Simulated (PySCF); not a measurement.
An unknown is described by computed data only.

Formula: C7H11N.

| Item | Value |
| --- | --- |
| Dipole | 1.87 D [PBE0/pcSseg-1] |
| 13C NMR | chemical shifts (computed TMS as zero) by class: 159.2 (1 C), 158.1 (1 C), 150.2 (1 C), 135.7 (1 C), 92.1 (1 C), 25.7 (1 C), 23.5 (1 C) ppm [GIAO PBE0/pcSseg-1] |
| NMR, other nuclei | isotropic shieldings of nuclei other than C and H, by class: -127 (1 N) ppm [GIAO PBE0/pcSseg-1] |
| 1H NMR | chemical shifts (computed TMS as zero) by class: 7.66 (1 H), 5.88 (1 H), 5.66 (1 H), 4.02 (1 H), 3.79 (1 H), 2.09 (3 H), 2.04 (3 H) ppm [GIAO PBE0/pcSseg-1] |
| Rotational structure | rotational constants A, B, C: 3.965, 1.272, 1.174 GHz [GFN2-xTB] |

The electronic properties come from PySCF, for the isolated species, density fitting. Levels stand in brackets. The structure is a single GFN2-xTB conformer in the gas phase; no vibrational or solvent corrections. Each NMR value is the plain mean over a class of atoms that symmetry, rotation or inversion makes alike.

Q: What is the compound? Reason from the data.

A: Numbering: `[CH2:1]=[C:2]([CH3:3])/[CH:4]=[N:5]\[C:6](=[CH2:7])[CH3:8]`. Its formula, C7H11N, gives 3 degrees of unsaturation: 0 rings and 3 π bonds in the structure found. 7 carbons fall into 7 classes; from least to most shielded: vinylic carbon bearing nitrogen [C6] (159.2 ppm), imine carbon [C4] (158.1 ppm), fully substituted alkene carbon [C2] (150.2 ppm), terminal =CH2 carbon [C1] (135.7 ppm), terminal =CH2 carbon [C7] (92.1 ppm), allylic carbon [C8] (25.7 ppm), allylic carbon [C3] (23.5 ppm). Hydrogen classes from least to most shielded: 1 H on an imine carbon, C4 (7.66 ppm), 1 H on a terminal =CH2 carbon, C1 (5.88 ppm), 1 H on a terminal =CH2 carbon, C1 (5.66 ppm), 1 H on a terminal =CH2 carbon, C7 (4.02 ppm), 1 H on a terminal =CH2 carbon, C7 (3.79 ppm), 3 H on an allylic carbon, C8 (2.09 ppm, a mean of values up to 0.9 ppm apart in this geometry), 3 H on an allylic carbon, C3 (2.04 ppm, a mean of values up to 1.2 ppm apart in this geometry). The other shieldings belong to: -127 ppm, imine nitrogen [N5]. The optimised geometry has point group C1 and is an asymmetric top. Structure: `C(=N/C(=C)C)/C(C)=C`. Computed isomers that give other values at the same levels: `C=C1CC[C@H]1/C=N\C` (13C chemical shifts (computed TMS as zero) by class: 172.7 (1 C), 160.1 (1 C), 115.5 (1 C), 42.9 (1 C), 42.4 (1 C), 30.1 (1 C), 23.6 (1 C) ppm); `[C-]#[N+]C1CCCCC1` (13C chemical shifts (computed TMS as zero) by class: 179.4 (1 C), 50.5 (1 C), 39.3 (2 C), 29.2 (1 C), 28.8 (2 C) ppm); `C=CCC(=C)/C=N/C` (rotational constant A: 3.068 GHz; this holds for the one conformer computed). The assignments are read from this structure; whether some other isomer fits the data as well wasn't checked.

Shape of the structure used: `[CH2:1]=[C:2]([CH3:3])/[CH:4]=[N:5]\[C:6](=[CH2:7])[CH3:8]`: C1–C2–C4–N5 172°, C4–N5–C6–C7 -69°.

Timing: 4 timed runs behind this (inputs of 19 atoms) needed 23 s to 2.2 min of wall time each, on one thread of Intel Xeon at 2.5 GHz (where recorded). Some hosts were shared, so the times are rough.
